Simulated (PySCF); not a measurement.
Geometry (Å), atoms numbered from 1 in this order:
```xyz
19

C     3.403    0.004   -0.647
C     2.867   -0.885    0.186
O     1.585   -0.991    0.573
C     0.677   -0.049    0.035
C    -0.698   -0.341    0.582
C    -1.740    0.637    0.065
C    -3.130    0.347    0.604
H     2.836    0.785   -1.134
H     4.462   -0.053   -0.853
H     3.466   -1.657    0.657
H     0.687   -0.119   -1.060
H     1.000    0.965    0.307
H    -0.978   -1.364    0.311
H    -0.659   -0.305    1.676
H    -1.447    1.658    0.334
H    -1.758    0.604   -1.030
H    -3.863    1.063    0.226
H    -3.462   -0.654    0.316
H    -3.147    0.398    1.696
```

Geometry: PBE0-D3(BJ)/def2-TZVP; GIAO shifts from PySCF, gas phase, non-relativistic, averaged over equivalent atoms.

At B97-2/pcSseg-2 (420 basis functions, 2.9 min wall time (5.6 min CPU) on 2 threads of an Intel Xeon, shared host):
```csv
atoms,δ (ppm)
C2,161.4
C1,86.6
C4,71.9
C5,36.4
C6,23.9
C7,17.4
O3,141.2
H10,6.91
H8,4.09
H9,4.05
H11/H12,3.52
H13/H14,1.69
H15/H16,1.30
H17/H18/H19,1.06
```

References, each an isolated molecule treated in the same way: $^{13}$C (185.38 ppm), $^{1}$H (31.64 ppm) against TMS; H2O for $^{17}$O (327.66 ppm).

Predict the values at KT3/pcSseg-2 on the same geometry.

Results:


| atoms | δ at KT3/pcSseg-2 | change |
| --- | --- | --- |
| C2 | 153.1 | -8.3 |
| C1 | 79.4 | -7.2 |
| C4 | 71.7 | -0.2 |
| C5 | 37.1 | +0.7 |
| C6 | 25.1 | +1.2 |
| C7 | 17.8 | +0.4 |
| O3 | 151.4 | +10.2 |
| H10 | 6.89 | -0.02 |
| H8 | 3.96 | -0.13 |
| H9 | 3.89 | -0.16 |
| H11/H12 | 3.59 | +0.07 |
| H13/H14 | 1.71 | +0.02 |
| H15/H16 | 1.39 | +0.09 |
| H17/H18/H19 | 1.08 | +0.02 |

δ = σ(ref) − σ, references computed at the same level: $^{13}$C (183.24 ppm) and $^{1}$H (31.63 ppm) vs TMS; $^{17}$O (325.30 ppm) vs H2O.

The largest change is at O3 (ether oxygen). Cost: 420 basis functions, 3.6 min wall time (6.9 min CPU) on 2 threads of an Intel Xeon, shared host. The order of the carbon signals is the same at both levels.

Experimental scales use liquid or dissolved standards, which lie at an offset from isolated H2O (liquid H2O: subtract about 36 ppm).
